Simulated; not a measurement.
Ionisation ladder of hafnium, from Hf LI to Hf LXXII (ions without a valid solution omitted). Each ion is in the ground configuration listed by NIST, and IE = E(next ion) - E(this ion), with E = 0 for the bare nucleus. All-electron calculation, scalar-relativistic Kohn-Sham, SCAN, spin-polarised, spherical densities, finite nucleus; open shells are filled with parallel spins first (spin-orbit coupling, left out, can overturn this in heavy ions); meta-GGA in the generalised Kohn-Sham scheme; Fermi nuclear charge, rms radius 5.347 fm. Program: a radial shooting solver on a logarithmic mesh with Libxc functionals.

species   configuration  E (hartree)  IE, Delta-SCF (eV)  -e(HOMO) (eV)     HOMO  <r> HOMO (bohr)  IE, NIST (eV)    kind  error (eV)
Hf LI          [Ar] 3d4  -12862.7296              4553.2         4491.0    3d up            0.174           4573  theory       -19.8
Hf LII         [Ar] 3d3  -12695.4019              4682.1         4619.6    3d up            0.173           4703  theory       -20.9
Hf LIII        [Ar] 3d2  -12523.3385              4811.3         4748.6    3d up            0.172           4846  theory       -34.7
Hf LIV         [Ar] 3d1  -12346.5282              4940.6         4877.9    3d up            0.171           4980  theory       -39.4
Hf LV              [Ar]  -12164.9653              5451.3         5397.5       3p            0.191           5350  theory      +101.3
Hf LVI     [Ne] 3s2 3p5  -11964.6339              5564.3         5511.1  3p down            0.191           5468  theory       +96.3
Hf LVII    [Ne] 3s2 3p4  -11760.1501              5674.4         5622.7  3p down            0.190           5595  theory       +79.4
Hf LVIII   [Ne] 3s2 3p3  -11551.6188              5833.2         5777.7    3p up            0.188           5713  theory      +120.2
Hf LXIII           [Ne]  -10409.1762             15072.2        14922.3       2p           0.0703          14678  theory      +394.2
Hf LXIV    [He] 2s2 2p5   -9855.2836             15381.9        15234.2  2p down           0.0699          14999  theory      +382.9
Hf LXV     [He] 2s2 2p4   -9290.0084             15681.5        15539.1  2p down           0.0695          15351  theory      +330.5
Hf LXVI    [He] 2s2 2p3   -8713.7237             16128.6        15972.7    2p up           0.0689          15680  theory      +448.6
Hf LXIX        [He] 2s2   -6900.7563             18211.5        18107.9       2s           0.0770          18180  theory       +31.5
Hf LXX         [He] 2s1   -6231.4962             18534.0        18428.5    2s up           0.0766        18502.3  theory       +31.7
Hf LXXI            [He]   -5550.3834               74831          74382       1s           0.0189        74565.9  theory      +265.6
Hf LXXII            1s1   -2800.3774               76202          75748    1s up           0.0188        76077.7  theory      +124.5

Reference values: NIST Atomic Spectra Database (exp. = measured, semi-emp. = semi-empirical, theory = theoretical value adopted there). The ionisation energy per charge of the ion left behind rises most, in proportion, at Hf LXXI ([He]), from 264.77 to 1054.0 eV. Open shells are spherical and high-spin; term and fine-structure splittings are not resolved. Spin-orbit splitting is averaged out at the scalar-relativistic level.

Timing: 19 timed runs behind this took 0.03 to 0.65 s of wall time each (median 0.11 s), on one thread (processor not recorded).
